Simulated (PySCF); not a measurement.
Bonds (- single, = double, # triple, : aromatic): O1=C2 1.203 Å, C2-O3 1.342 Å, C2-C4 1.465 Å, C4:C5 1.371 Å, C5:C6 1.422 Å, C6:C7 1.368 Å, C7:O8 1.338 Å, O8:C4 1.350 Å. O3 carries H9; C5 carries H10; C6 carries H11; C7 carries H12.

- PBE0/pcSseg-1 with gauge-including orbitals
- geometry: PBE0-D3(BJ)/def2-SVP
- code: PySCF
- in vacuum, relativity neglected, single conformer

Shifts are taken against calculated references (same method and geometry level): 13C and 1H against TMS; 17O vs H2O.

| atoms | nucleus | count | δ (ppm) |
| --- | --- | --- | --- |
| H12 | 1H | 1 | 7.58 |
| C7 | 13C | 1 | 151.3 |
| C6 | 13C | 1 | ? |
| O8 | 17O | 1 | 313.3 |
| O3 | 17O | 1 | ? |
| H11 | 1H | 1 | 6.64 |
| H9 | 1H | 1 | 5.53 |
| C2 | 13C | 1 | 159.8 |
| C4 | 13C | 1 | ? |
| C5 | 13C | 1 | 124.6 |
| O1 | 17O | 1 | 407.6 |
| H10 | 1H | 1 | ? |

Q: Fill in the missing shifts.

A: 
- C4: 146.8 ppm, substituted aromatic carbon next to the ring oxygen
- C6: 117.0 ppm, aromatic CH
- H10: 7.33 ppm, hydrogen on an aromatic CH; the ring current deshields protons in the ring plane
- O3: 197.1 ppm, acid hydroxyl oxygen

OH and NH positions are those of a molecule without intermolecular hydrogen bonds; in solution they move with solvent, concentration and temperature, and exchange usually removes their couplings. Shifts are as computed. Against solution values, carbons near 30 ppm lie about +2 ppm off and those near 130 ppm about +4 ppm. Of 246 compounds with measured shifts, 49 miss one by over three times the rms of a fit or turn the order of signals round; such compounds aren't used in these exercises. In solution the two oxygens of a carboxylic acid exchange roles by proton transfer and give one 17O line. Hydrogen bonding in solution shields acid and N–H amide carbonyl oxygens by tens of ppm. The C=O carbon of an acid or of an amide with N–H lies up to 10 ppm further downfield in solution, through hydrogen bonding that the calculation lacks. Unscaled 17O shifts of doubly bonded oxygen tend to come out too high, by tens of ppm or more. Experimental scales use liquid or dissolved standards, which lie at an offset from isolated H2O (liquid H2O: subtract about 36 ppm).

Run time: the PBE0/pcSseg-1 NMR shielding run behind this (12 atoms in its input) took 12 s (wall time) on one thread (processor not recorded).
